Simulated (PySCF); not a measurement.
Species: C₂H₁₀AsNSi.
Z-matrix (Å and degrees, PBE0-D3(BJ)/def2-SVP geometry), rows numbered from 1:
```
C 
C   1  1.5180
As  2  1.9859  1  117.23
Si  3  2.3642  2   97.82  1   -49.92
N   4  1.7307  3  105.86  2  -169.44
H   1  1.1028  2  111.13  3  -177.30
H   1  1.1015  2  111.85  3    62.96
H   1  1.1011  2  111.48  3   -57.25
H   2  1.1023  1  111.14  3  -121.02
H   2  1.1017  1  110.90  3   121.09
H   3  1.5262  2   96.34  1    44.86
H   4  1.5077  3  105.43  2   -45.13
H   4  1.4957  3  115.73  2    72.31
H   5  1.0137  4  119.67  3    46.44
H   5  1.0137  4  120.51  3  -168.56
```

Level: B3LYP/def2-SVPD in PySCF, non-relativistic, on one gas-phase PBE0-D3(BJ)/def2-SVP geometry that isn't relaxed in the solvent. The solvent is an IEF-PCM continuum (Bondi radii, 1.10 Å for H, scaled by 1.2). Only the electrostatic response of the medium enters. Spin–orbit coupling is left out although an atom past zinc is present.

Gas phase at B3LYP/def2-SVPD: HOMO -6.53 eV, LUMO -0.31 eV, dipole 0.84 D.

Question: What does the continuum do to the energy, the frontier levels and the dipole at B3LYP/def2-SVPD in tetrahydrofuran and dichloromethane?

Answer: 
| solvent | ε | E(solvent) − E(gas) (kJ/mol) | polarisation term (kJ/mol) | distortion of the solute (kJ/mol) | HOMO (eV) | LUMO (eV) | dipole (D) |
| --- | --- | --- | --- | --- | --- | --- | --- |
| tetrahydrofuran | 7.426 | -12.34 | -13.65 | 1.31 | -6.53 | -0.19 | 1.10 |
| dichloromethane | 8.93 | -12.86 | -14.29 | 1.43 | -6.53 | -0.19 | 1.12 |

The first energy column is the sum of the next two and covers electrostatics alone. From tetrahydrofuran to dichloromethane the lowering changes by a factor 1.04, Onsager's factor (ε − 1)/(2ε + 1) by 1.04 and ε itself by 1.2.

Question: How does the static polarisability (B3LYP/def2-SVPD, frozen core, with the continuum's full static response) change?

Answer: 
| medium | isotropic (au) | principal values (au) | ⟨r²⟩ of the electrons (bohr²) |
| --- | --- | --- | --- |
| gas | 96.8 | 81.1, 96.8, 112.6 | 1060.1 |
| tetrahydrofuran | 130.5 | 113.2, 133.5, 144.7 | 1059.5 |
| dichloromethane | 132.2 | 115.2, 135.4, 146.2 | 1059.5 |

The isotropic value in dichloromethane is 1.37 times the gas-phase one; no cavity-field correction is applied. ⟨r²⟩ is taken about the centre of nuclear charge.

Cost: 3 timed runs behind this (TDDFT B3LYP/def2-SVPD; inputs of 15 atoms) took 23 to 27 s of wall time each, on one thread (processor not recorded).
